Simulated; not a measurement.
Task: Name a neutral molecule of C, Ge, N, O and H with HOMO–LUMO gap (B3LYP/def2-TZVPP) between 4.80 and 5.10 eV and LUMO energy (PBE/def2-TZVPP) between -2.00 and -1.70 eV (PBE0-D4/def2-TZVP geometry).

Result: `[OH][GeH2][C]1=CN1` (4.85 eV, -1.85 eV). Other molecules can fit too; these were computed, each in one conformer that needn't be the lowest.

B3LYP here is the variant with VWN-RPA as its local correlation; programs differ in this.

Wall-clock times of runs on this molecule (10 atoms): PBE0-D4/def2-TZVPP single point, 3.1 s; PBE0-D4/def2-TZVP relaxation, 46 s. They ran on 4 threads of Arm Neoverse V1. The hosts were shared, and the program was a development build.
